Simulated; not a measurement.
Z-matrix (Å, degrees):
```
C
B 1 1.570
H 1 1.096 2 110.4
H 1 1.096 2 110.5 3 -115.7
H 1 1.094 2 114.3 3 122.1
N 2 1.392 1 121.1 3 -121.9
B 2 1.714 1 123.5 3 58.1
H 6 1.007 2 122.5 1 -180.0
H 6 1.008 2 123.6 1 -0.0
O 7 1.352 2 120.5 1 178.9
Cl 7 1.788 2 122.1 1 -1.1
H 10 0.963 7 113.9 2 180.0
```

Charge 0, multiplicity 1.

(1) List the PBE0/def2-TZVPP orbital energies in eV. (Best estimate.)

## Answers

(1) The calculation gave: Occupied: -2767.07, -523.48, -391.32, -277.12, -258.94, -197.20, -197.11, -197.07, -185.75, -183.76, -29.19, -24.29, -22.92, -19.20, -16.32, -14.25, -14.17, -13.04, -11.85, -11.17, -10.79, -10.67, -9.68, -9.12, -8.98, -8.42, -7.89. Lowest empty: -1.05, 0.79, 1.33, 1.89, 2.39, 2.46, 3.23, 3.39.
